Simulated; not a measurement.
Q: Charge is removed step by step from the 5s up level of neutral rhodium, starting from [Kr] 4d8 5s(up 1, down 0). Code: a radial shooting solver on a logarithmic mesh with Libxc functionals. Model: scalar-relativistic Kohn-Sham, BLYP, spin-polarised, spherical densities, point nucleus; open shells are filled with parallel spins first (spin-orbit coupling, left out, can overturn this in heavy ions). At the starting occupation the eigenvalue is -4.639 eV. Estimate the energy to remove one whole electron from this level, the eigenvalue at the end, and how far E(n) bends from a straight line.

A: Delta-SCF 7.827 eV; final eigenvalue -11.149 eV; the deviation from the straight line is -0.815 eV at 0.5 electron removed, the largest on the grid computed. Slater's transition state (half an electron removed) gives 7.796 eV. Integrating minus the eigenvalue over the occupation (Janak's theorem) gives 7.828 eV. In this scalar-relativistic scheme the density is built from large components alone, so the theorem holds only approximately. The mean slope of the eigenvalue, de/dn, is 6.51 eV per electron. Ionisation energy of Rh in the NIST Atomic Spectra Database: 7.459 eV (measured).

Timing: 11 timed runs behind this took 0.23 to 0.25 s of wall time each (median 0.24 s), on one thread (processor not recorded).
